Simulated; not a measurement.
Intended: H$_{6}$NSi$_{2}$ (SMILES [SiH2]N[SiH3]), doublet, geometry from GFN2-xTB, the program with MP2/3-21G.

The input:
Input:
```yaml
crystal:
  periodic: [false, false, false]
  atoms:
    - {symbol: Si, position: [1.53770198, -0.33145031, -0.39598930]}
    - {symbol: N, position_ang: [0.16585861, 0.52325385, 0.24034041]}
    - {symbol: Si, position_ang: [-1.50779748, 0.09043128, 0.19652068]}
    - {symbol: H, position_ang: [1.22171949, -1.75178345, -0.39037341]}
    - {symbol: H, position_ang: [2.69248757, 0.05722865, 0.40981892]}
    - {symbol: H, position_ang: [0.35719161, 1.47792775, 0.49780482]}
    - {symbol: H, position_ang: [-1.63303918, -1.25380140, 0.76017233]}
    - {symbol: H, position_ang: [-2.02039665, 0.09245924, -1.17871708]}
    - {symbol: H, position_ang: [-2.19763622, 1.08945876, 1.01147203]}
basis:
  gaussian:
    orbitals: 3-21G.json
magnetization: {spin_polarized: true, initial_magnetization: 1}
correlation: {method: mp2}
```
The basis file holds 3-21G in the JSON format of the Basis Set Exchange.

Output, abridged:

```
Error: invalid value for `crystal.atoms`: an atom of a molecule in open space has symbol and position_ang alone
```

Question: Why isn't this the intended calculation, and what should change?

Answer: position was typed without its unit. The program stops before any SCF cycle: `Error: invalid value for 'crystal.atoms': an atom of a molecule in open space has symbol and position_ang alone`. Mend: position_ang.
```diff
   atoms:
-    - {symbol: Si, position: [1.53770198, -0.33145031, -0.39598930]}
+    - {symbol: Si, position_ang: [1.53770198, -0.33145031, -0.39598930]}
```
The mended run converges to -632.61945 Eh.
